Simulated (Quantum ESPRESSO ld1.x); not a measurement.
ld1.x (Quantum ESPRESSO 7.5) input

```
 &input
    zed=97.0,
    iswitch=1,
    rel=2,
    dft='PW91',
    config='[Rn] 5f8 7s0 6d0 7p0 6f0',
    rel_dist='energy',
    verbosity='high',
    lsmall=.true.,
    prefix='ld1',
    max_out_wfc=37,
    file_charge='ld1.rho',
 /
```

Command: `OMP_NUM_THREADS=1 ld1.x < ld1.in > ld1.out`

It prints (banner and zero overlaps left out):

```
     Program LD1 v.7.5 starts

     --------------------------- All-electron run ----------------------------

     dirac relativistic calculation

     atomic number is 97.00
     dft =PW91   lsd =0 sic =0 latt =0  beta=0.20 tr2=1.0E-14
     Exchange-correlation= PW91
                           (   1   4   2   2   0   0   0)
     mesh =2149 r(mesh) = 100.41273 a.u. xmin = -8.00 dx = 0.00800
     1 Ry =  13.60569312 eV, c = 137.03599908

     n l j   nl                  e(Ry)          e(Ha)          e(eV)
     Spin orbit split results
     1 0 0.5 1S 1( 2.00)   -9705.295444560   -4852.647722280-132047.2714867
     2 0 0.5 2S 1( 2.00)   -1851.446332340    -925.723166170 -25190.2106315
     2 1 0.5 2P 1( 2.00)   -1787.543191078    -893.771595539 -24320.7641019
     2 1 1.5 2P 1( 4.00)   -1419.783086101    -709.891543050 -19317.1329707
     3 0 0.5 3S 1( 2.00)    -476.662876950    -238.331438475  -6485.3288269
     3 1 0.5 3P 1( 2.00)    -447.764709964    -223.882354982  -6092.1492351
     3 1 1.5 3P 1( 4.00)    -361.838034206    -180.919017103  -4923.0572536
     4 0 0.5 4S 1( 2.00)    -126.640192375     -63.320096188  -1723.0275945
     4 1 0.5 4P 1( 2.00)    -113.448370641     -56.724185320  -1543.5437162
     4 1 1.5 4P 1( 4.00)     -90.448653961     -45.224326981  -1230.6166292
     3 2 1.5 3D 1( 4.00)    -317.358872428    -158.679436214  -4317.8874281
     3 2 2.5 3D 1( 6.00)    -300.502146509    -150.251073254  -4088.5399882
     5 0 0.5 5S 1( 2.00)     -30.332522823     -15.166261412   -412.6949972
     5 1 0.5 5P 1( 2.00)     -25.016354527     -12.508177264   -340.3648428
     5 1 1.5 5P 1( 4.00)     -19.226641327      -9.613320664   -261.5917817
     4 2 1.5 4D 1( 4.00)     -69.853986269     -34.926993134   -950.4119006
     4 2 2.5 4D 1( 6.00)     -65.712771842     -32.856385921   -894.0678079
     6 0 0.5 6S 1( 2.00)      -6.019339651      -3.009669825    -81.8972881
     5 2 1.5 5D 1( 4.00)     -11.508303781      -5.754151891   -156.5784496
     5 2 2.5 5D 1( 6.00)     -10.646301347      -5.323150674   -144.8503090
     4 3 2.5 4F 1( 6.00)     -38.586982380     -19.293491190   -525.0026408
     4 3 3.5 4F 1( 8.00)     -37.460321198     -18.730160599   -509.6736345
     6 1 0.5 6P 1( 2.00)      -4.435847204      -2.217923602    -60.3527758
     6 1 1.5 6P 1( 4.00)      -3.481116056      -1.740558028    -47.3629968
     5 3 2.5 5F 1( 6.00)      -2.366417166      -1.183208583    -32.1967458
     5 3 3.5 5F 1( 2.00)      -2.251220058      -1.125610029    -30.6294093
     7 0 0.5 7S 1( 0.00)      -1.743523078      -0.871761539    -23.7218400
     6 2 1.5 6D 1( 0.00)      -1.754456632      -0.877228316    -23.8705985
     6 2 2.5 6D 1( 0.00)      -1.679835815      -0.839917908    -22.8553306
     7 1 0.5 7P 1( 0.00)      -1.371184434      -0.685592217    -18.6559146
     7 1 1.5 7P 1( 0.00)      -1.203846611      -0.601923305    -16.3791676
     6 3 2.5 6F 1( 0.00)      -0.667301467      -0.333650734     -9.0790990
     6 3 3.5 6F 1( 0.00)      -0.661855927      -0.330927964     -9.0050086
     Averaged results
     1 0     1S 1( 2.00)   -9705.295444560   -4852.647722280-132047.2714867
     2 0     2S 1( 2.00)   -1851.446332340    -925.723166170 -25190.2106315
     2 1     2P 1( 6.00)   -1542.369787760    -771.184893880 -20985.0100144
     3 0     3S 1( 2.00)    -476.662876950    -238.331438475  -6485.3288269
     3 1     3P 1( 6.00)    -390.480259459    -195.240129729  -5312.7545808
     4 0     4S 1( 2.00)    -126.640192375     -63.320096188  -1723.0275945
     4 1     4P 1( 6.00)     -98.115226188     -49.057613094  -1334.9256582
     3 2     3D 1(10.00)    -307.244836876    -153.622418438  -4180.2789642
     5 0     5S 1( 2.00)     -30.332522823     -15.166261412   -412.6949972
     5 1     5P 1( 6.00)     -21.156545727     -10.578272864   -287.8494687
     4 2     4D 1(10.00)     -67.369257613     -33.684628806   -916.6054450
     6 0     6S 1( 2.00)      -6.019339651      -3.009669825    -81.8972881
     5 2     5D 1(10.00)     -10.991102321      -5.495551160   -149.5415653
     4 3     4F 1(14.00)     -37.943175990     -18.971587995   -516.2432086
     6 1     6P 1( 6.00)      -3.799359772      -1.899679886    -51.6929231
     5 3     5F 1( 8.00)      -2.300590247      -1.150295124    -31.3011249
     7 0     7S 1( 0.00)      -1.743523078      -0.871761539    -23.7218400
     6 2     6D 1( 0.00)      -1.709684142      -0.854842071    -23.2614378
     7 1     7P 1( 0.00)      -1.259625885      -0.629812943    -17.1380832
     6 3     6F 1( 0.00)      -0.664189730      -0.332094865     -9.0367616

     final scf error:  7.3E-15 reached in  35 iterations

     Etot =  -64460.356479 Ry,  -32230.178240 Ha, -877027.828858 eV

     Ekin =   81754.778440 Ry,   40877.389220 Ha, 1112330.426794 eV
     Encl = -168806.332687 Ry,  -84403.166343 Ha,-2296727.159756 eV
     Eh   =   23652.950644 Ry,   11826.475322 Ha,  321814.787919 eV
     Exc  =   -1061.752877 Ry,    -530.876438 Ha,  -14445.883815 eV

     normalization and overlap integrals

     s(1S/1S) =  1.000000  <r> =   0.0126  <r2> =    0.0002  r(max) =   0.0074
     LC norm =  0.85509991 + SC norm =  0.14490009 =  1.00000000
     s(2S/2S) =  1.000000  <r> =   0.0519  <r2> =    0.0033  r(max) =   0.0446
     LC norm =  0.96549584 + SC norm =  0.03450416 =  1.00000000
     s(2P/2P) =  1.000000  <r> =   0.0417  <r2> =    0.0022  r(max) =   0.0321
     LC norm =  0.96538161 + SC norm =  0.03461839 =  1.00000000
     s(2P/2P) =  1.000000  <r> =   0.0527  <r2> =    0.0034  r(max) =   0.0411
     LC norm =  0.97143080 + SC norm =  0.02856920 =  1.00000000
     s(3S/3S) =  1.000000  <r> =   0.1356  <r2> =    0.0212  r(max) =   0.1261
     LC norm =  0.98807192 + SC norm =  0.01192808 =  1.00000000
     s(3P/3P) =  1.000000  <r> =   0.1270  <r2> =    0.0190  r(max) =   0.1164
     LC norm =  0.98812296 + SC norm =  0.01187704 =  1.00000000
     s(3P/3P) =  1.000000  <r> =   0.1467  <r2> =    0.0250  r(max) =   0.1355
     LC norm =  0.98990920 + SC norm =  0.01009080 =  1.00000000
     s(4S/4S) =  1.000000  <r> =   0.2933  <r2> =    0.0973  r(max) =   0.2806
     LC norm =  0.99558176 + SC norm =  0.00441824 =  1.00000000
     s(4P/4P) =  1.000000  <r> =   0.2909  <r2> =    0.0965  r(max) =   0.2762
     LC norm =  0.99568906 + SC norm =  0.00431094 =  1.00000000
     s(4P/4P) =  1.000000  <r> =   0.3288  <r2> =    0.1228  r(max) =   0.3114
     LC norm =  0.99637588 + SC norm =  0.00362412 =  1.00000000
     s(3D/3D) =  1.000000  <r> =   0.1260  <r2> =    0.0186  r(max) =   0.1041
     LC norm =  0.99001352 + SC norm =  0.00998648 =  1.00000000
     s(3D/3D) =  1.000000  <r> =   0.1317  <r2> =    0.0202  r(max) =   0.1092
     LC norm =  0.99044304 + SC norm =  0.00955696 =  1.00000000
     s(5S/5S) =  1.000000  <r> =   0.6012  <r2> =    0.4043  r(max) =   0.5765
     LC norm =  0.99850412 + SC norm =  0.00149588 =  1.00000000
     s(5P/5P) =  1.000000  <r> =   0.6217  <r2> =    0.4342  r(max) =   0.5905
     LC norm =  0.99860698 + SC norm =  0.00139302 =  1.00000000
     s(5P/5P) =  1.000000  <r> =   0.7019  <r2> =    0.5530  r(max) =   0.6605
     LC norm =  0.99885787 + SC norm =  0.00114213 =  1.00000000
     s(4D/4D) =  1.000000  <r> =   0.3234  <r2> =    0.1205  r(max) =   0.2992
     LC norm =  0.99659051 + SC norm =  0.00340949 =  1.00000000
     s(4D/4D) =  1.000000  <r> =   0.3344  <r2> =    0.1286  r(max) =   0.3089
     LC norm =  0.99675115 + SC norm =  0.00324885 =  1.00000000
     s(6S/6S) =  1.000000  <r> =   1.3162  <r2> =    1.9339  r(max) =   1.2036
     LC norm =  0.99963149 + SC norm =  0.00036851 =  1.00000000
     s(5D/5D) =  1.000000  <r> =   0.7731  <r2> =    0.6788  r(max) =   0.7042
     LC norm =  0.99906631 + SC norm =  0.00093369 =  1.00000000
     s(5D/5D) =  1.000000  <r> =   0.8008  <r2> =    0.7283  r(max) =   0.7271
     LC norm =  0.99912146 + SC norm =  0.00087854 =  1.00000000
     s(4F/4F) =  1.000000  <r> =   0.3190  <r2> =    0.1186  r(max) =   0.2611
     LC norm =  0.99709298 + SC norm =  0.00290702 =  1.00000000
     s(4F/4F) =  1.000000  <r> =   0.3243  <r2> =    0.1224  r(max) =   0.2653
     LC norm =  0.99715911 + SC norm =  0.00284089 =  1.00000000
     s(6P/6P) =  1.000000  <r> =   1.4585  <r2> =    2.3866  r(max) =   1.3143
     LC norm =  0.99970243 + SC norm =  0.00029757 =  1.00000000
     s(6P/6P) =  1.000000  <r> =   1.6931  <r2> =    3.2151  r(max) =   1.5057
     LC norm =  0.99978001 + SC norm =  0.00021999 =  1.00000000
     s(5F/5F) =  1.000000  <r> =   1.1514  <r2> =    1.6038  r(max) =   0.8810
     LC norm =  0.99954499 + SC norm =  0.00045501 =  1.00000000
     s(5F/5F) =  1.000000  <r> =   1.1839  <r2> =    1.7002  r(max) =   0.9024
     LC norm =  0.99956633 + SC norm =  0.00043367 =  1.00000000
     s(7S/7S) =  1.000000  <r> =   3.0552  <r2> =   10.3262  r(max) =   2.8329
     LC norm =  0.99992740 + SC norm =  0.00007260 =  1.00000000
     s(6D/6D) =  1.000000  <r> =   2.3401  <r2> =    6.2212  r(max) =   1.9764
     LC norm =  0.99989028 + SC norm =  0.00010972 =  1.00000000
     s(6D/6D) =  1.000000  <r> =   2.4356  <r2> =    6.7285  r(max) =   2.0571
     LC norm =  0.99989911 + SC norm =  0.00010089 =  1.00000000
     s(7P/7P) =  1.000000  <r> =   3.4781  <r2> =   13.3873  r(max) =   3.2716
     LC norm =  0.99994250 + SC norm =  0.00005750 =  1.00000000
     s(7P/7P) =  1.000000  <r> =   3.8496  <r2> =   16.4228  r(max) =   3.6594
     LC norm =  0.99994989 + SC norm =  0.00005011 =  1.00000000
     s(6F/6F) =  1.000000  <r> =   4.7125  <r2> =   25.1034  r(max) =   3.9960
     LC norm =  0.99996917 + SC norm =  0.00003083 =  1.00000000
     s(6F/6F) =  1.000000  <r> =   4.7620  <r2> =   25.6444  r(max) =   4.0604
     LC norm =  0.99996873 + SC norm =  0.00003127 =  1.00000000

     LC charge = 93.14199988 + SC charge =  0.85800012 = 94.00000000

     ------------------------ End of All-electron run ------------------------
```

Run on one thread of a shared host, so times are rough (Intel(R) Xeon(R) Processor @ 2.60GHz): 0.96 s of CPU time, 1.9 s wall, 35 iterations on 2149 mesh points.
